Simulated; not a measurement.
Results of a calculation; reference values are marked as such.
Question: Db XII, configuration [Rn] 5f6 7s2 (not the ground configuration). Level of theory: Dirac Kohn-Sham, RPBE, spin-unpolarised, spherical densities, point nucleus; open shells are shared between the two j in proportion to 2j + 1 (a radial shooting solver on a logarithmic mesh with Libxc functionals). Some entries of the table are withheld. Estimate them.

| orbital | occ. | eigenvalue (hartree) | <1/r> (bohr^-1) |
|---|---|---|---|
| 1s1/2 | 2 | -5955.257 | 162.0 |
| 2s1/2 | 2 | -1180.321 | 42.32 |
| 2p1/2 | 2 | -1141.667 | 42.03 |
| 2p3/2 | 4 | -862.6776 | 26.61 |
| 3s1/2 | 2 | -316.5228 | 15.02 |
| 3p1/2 | 2 | -299.2550 | 14.85 |
| 3p3/2 | 4 | -232.7625 | 10.75 |
| 3d3/2 | 4 | -207.4987 | 10.65 |
| 3d5/2 | 6 | -195.3109 | 9.959 |
| 4s1/2 | 2 | -93.05866 | 6.414 |
| 4p1/2 | 2 | -85.05228 | (1) |
| 4p3/2 | 4 | -66.57273 | (2) |
| 4d3/2 | 4 | -54.54107 | 4.709 |
| 4d5/2 | 6 | -51.37636 | 4.465 |
| 4f5/2 | 6 | -35.55780 | 4.241 |
| 4f7/2 | 8 | -34.65145 | 4.150 |
| 5s1/2 | 2 | -28.66099 | 2.952 |
| 5p1/2 | 2 | -25.25653 | 2.835 |
| 5p3/2 | 4 | -20.12707 | 2.306 |
| 5d3/2 | 4 | -15.23031 | (3) |
| 5d5/2 | 6 | -14.45039 | (4) |
| 6s1/2 | 2 | -10.19235 | 1.398 |
| 6p1/2 | 2 | -8.92027 | 1.309 |
| 5f5/2 | 2.57143 | -8.68901 | 1.693 |
| 5f7/2 | 3.42857 | -8.52324 | 1.660 |
| 6p3/2 | 4 | -7.58888 | 1.103 |
| 7s1/2 | 2 | -4.93015 | 0.7417 |

Answer: 
(1) 4p1/2 <1/r> (bohr^-1): 6.279
(2) 4p3/2 <1/r> (bohr^-1): 4.878
(3) 5d3/2 <1/r> (bohr^-1): 2.115
(4) 5d5/2 <1/r> (bohr^-1): 2.021

Cost: the calculation behind this needed 0.19 s of wall time on one thread (processor not recorded).
